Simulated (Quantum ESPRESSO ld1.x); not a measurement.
Input (ld1.x (Quantum ESPRESSO 7.5)):

```
 &input
    zed=101.0,
    iswitch=1,
    rel=2,
    dft='RXC-VWN',
    config='[Kr] 4d9 5s0 5p0',
    rel_dist='energy',
    lsmall=.true.,
    prefix='ld1',
    max_out_wfc=37,
    file_charge='ld1.rho',
 /
```

Command: `OMP_NUM_THREADS=1 ld1.x < ld1.in > ld1.out`

It prints (banner and zero overlaps left out):

```
     Program LD1 v.7.5 starts

     --------------------------- All-electron run ----------------------------

     dirac relativistic calculation

     atomic number is101.00
     dft =RXC-VWN   lsd =0 sic =0 latt =0  beta=0.20 tr2=1.0E-14
     Exchange-correlation= RXC-VWN
                           (   3   2   0   0   0   0   0)
     mesh =2153 r(mesh) =  99.57185 a.u. xmin = -8.00 dx = 0.00800
     1 Ry =  13.60569312 eV, c = 137.03599908

     n l j   nl                  e(Ry)          e(Ha)          e(eV)
     Spin orbit split results
     1 0 0.5 1S 1( 2.00)    -10876.4993     -5438.2497   -147982.3122
     2 0 0.5 2S 1( 2.00)     -2284.1582     -1142.0791    -31077.5559
     2 1 0.5 2P 1( 2.00)     -2214.8221     -1107.4110    -30134.1896
     2 1 1.5 2P 1( 4.00)     -1769.1933      -884.5967    -24071.1013
     3 0 0.5 3S 1( 2.00)      -750.9920      -375.4960    -10217.7664
     3 1 0.5 3P 1( 2.00)      -720.4607      -360.2303     -9802.3670
     3 1 1.5 3P 1( 4.00)      -613.1047      -306.5523     -8341.7141
     4 0 0.5 4S 1( 2.00)      -336.6101      -168.3051     -4579.8142
     4 1 0.5 4P 1( 2.00)      -322.8586      -161.4293     -4392.7155
     4 1 1.5 4P 1( 4.00)      -288.0727      -144.0363     -3919.4284
     3 2 1.5 3D 1( 4.00)      -568.3138      -284.1569     -7732.3034
     3 2 2.5 3D 1( 6.00)      -547.6597      -273.8298     -7451.2898
     4 2 1.5 4D 1( 4.00)      -267.8480      -133.9240     -3644.2583
     4 2 2.5 4D 1( 5.00)      -261.1522      -130.5761     -3553.1565
     5 0 0.5 5S 1( 0.00)      -188.9114       -94.4557     -2570.2704
     5 1 0.5 5P 1( 0.00)      -182.2772       -91.1386     -2480.0072
     5 1 1.5 5P 1( 0.00)      -167.5294       -83.7647     -2279.3530
     Averaged results
     1 0     1S 1( 2.00)    -10876.4993     -5438.2497   -147982.3122
     2 0     2S 1( 2.00)     -2284.1582     -1142.0791    -31077.5559
     2 1     2P 1( 6.00)     -1917.7362      -958.8681    -26092.1307
     3 0     3S 1( 2.00)      -750.9920      -375.4960    -10217.7664
     3 1     3P 1( 6.00)      -648.8900      -324.4450     -8828.5984
     4 0     4S 1( 2.00)      -336.6101      -168.3051     -4579.8142
     4 1     4P 1( 6.00)      -299.6680      -149.8340     -4077.1908
     3 2     3D 1(10.00)      -555.9213      -277.9607     -7563.6952
     4 2     4D 1( 9.00)      -263.8305      -131.9153     -3589.5972
     5 0     5S 1( 0.00)      -188.9114       -94.4557     -2570.2704
     5 1     5P 1( 0.00)      -172.4453       -86.2226     -2346.2377

     final scf error:  5.4E-15 reached in  41 iterations

     Etot =  -66839.318900 Ry,  -33419.659450 Ha, -909395.261509 eV

     Ekin =   88217.023577 Ry,   44108.511789 Ha, 1200253.751019 eV
     Encl = -167747.516346 Ry,  -83873.758173 Ha,-2282321.229550 eV
     Eh   =   13355.803029 Ry,    6677.901515 Ha,  181714.957427 eV
     Exc  =    -664.629161 Ry,    -332.314581 Ha,   -9042.740405 eV

     normalization and overlap integrals

     s(1S/1S) =  1.000000  <r> =   0.0118  <r2> =    0.0002  r(max) =   0.0068
     s(2S/2S) =  1.000000  <r> =   0.0488  <r2> =    0.0029  r(max) =   0.0418
     s(2P/2P) =  1.000000  <r> =   0.0390  <r2> =    0.0020  r(max) =   0.0299
     s(2P/2P) =  1.000000  <r> =   0.0505  <r2> =    0.0031  r(max) =   0.0392
     s(3S/3S) =  1.000000  <r> =   0.1268  <r2> =    0.0186  r(max) =   0.1182
     s(3P/3P) =  1.000000  <r> =   0.1184  <r2> =    0.0165  r(max) =   0.1091
     s(3P/3P) =  1.000000  <r> =   0.1381  <r2> =    0.0222  r(max) =   0.1291
     s(4S/4S) =  1.000000  <r> =   0.2589  <r2> =    0.0758  r(max) =   0.2548
     s(4P/4P) =  1.000000  <r> =   0.2541  <r2> =    0.0736  r(max) =   0.2488
     s(4P/4P) =  1.000000  <r> =   0.2846  <r2> =    0.0919  r(max) =   0.2805
     s(3D/3D) =  1.000000  <r> =   0.1184  <r2> =    0.0164  r(max) =   0.0984
     s(3D/3D) =  1.000000  <r> =   0.1240  <r2> =    0.0179  r(max) =   0.1032
     s(4D/4D) =  1.000000  <r> =   0.2718  <r2> =    0.0848  r(max) =   0.2652
     s(4D/4D) =  1.000000  <r> =   0.2798  <r2> =    0.0897  r(max) =   0.2717
     s(5S/5S) =  1.000000  <r> =   0.4506  <r2> =    0.2273  r(max) =   0.4643
     s(5P/5P) =  1.000000  <r> =   0.4505  <r2> =    0.2283  r(max) =   0.4643
     s(5P/5P) =  1.000000  <r> =   0.4905  <r2> =    0.2703  r(max) =   0.5071

     ------------------------ End of All-electron run ------------------------
```

Run on one thread of a shared host, so times are rough (Intel(R) Xeon(R) Processor @ 2.60GHz): 0.72 s of CPU time, 0.76 s wall, 41 iterations on 2153 mesh points.
